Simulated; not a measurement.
Coupled-cluster diagnostics for [RuCp(C6H5iPr)]+ (C₁₄H₁₇Ru⁺).

Geometry of the singlet (r2SCAN-D4/def2-SVP):

```tsv
atom	x (Å)	y (Å)	z (Å)
C1	3.029	0.482	1.286
C2	3.096	-0.486	0.231
C3	2.109	-1.492	0.490
C4	1.431	-1.146	1.705
C5	2.000	0.075	2.197
C6	-1.034	0.315	-0.371
C7	-2.109	-0.705	-0.060
C8	-3.442	-0.195	-0.633
C9	-1.791	-2.114	-0.555
C10	-0.842	1.430	0.503
C11	0.139	2.422	0.233
C12	0.958	2.314	-0.924
C13	0.786	1.211	-1.803
C14	-0.200	0.223	-1.527
Ru15	1.113	0.437	0.236
H16	3.653	1.372	1.379
H17	3.780	-0.463	-0.619
H18	1.912	-2.369	-0.128
H19	0.628	-1.713	2.177
H20	1.706	0.600	3.107
H21	-2.200	-0.735	1.041
H22	-4.254	-0.889	-0.371
H23	-3.395	-0.127	-1.732
H24	-3.703	0.799	-0.240
H25	-1.810	-2.178	-1.654
H26	-2.549	-2.819	-0.184
H27	-0.807	-2.461	-0.203
H28	-1.427	1.489	1.425
H29	0.304	3.234	0.945
H30	1.752	3.043	-1.105
H31	1.447	1.092	-2.666
H32	-0.278	-0.647	-2.182
```

In the def2 sets Ru takes a core potential; there is no spin–orbit coupling. Correlated methods freeze 14 core orbitals; core or outer-core shells of Ru are correlated, in sets that lack core-valence functions. Another isomer (singlet) lies 0.42 eV lower at PBE0-D4/def2-TZVP; other spin states weren't run for this one.

Question: Estimate the CCSD(T) correlation energy, the shares of MP2 and (T), T1 and the reference's ⟨S²⟩ for: charge 1, singlet, own geometry in def2-SVP; and the rough time on 2 threads of AMD EPYC 7R13 on a shared host and a share (18 GiB) of an NVIDIA H100 80GB HBM3.

Answer: 
| state | basis | correlation (eV) | MP2 share (%) | (T) share (%) | T1 | ⟨S²⟩ (pure) | wall time |
| --- | --- | --- | --- | --- | --- | --- | --- |
| charge 1, singlet, own geometry | def2-SVP | -68.824 | 94.8 | 4.6 | 0.019 | 0.00 (0.00) | 16 s |
Customary marks for T1 are 0.02 (closed shells), 0.045 (open shells) and about 0.05 (3d metals). T1 stays under 0.02 throughout.
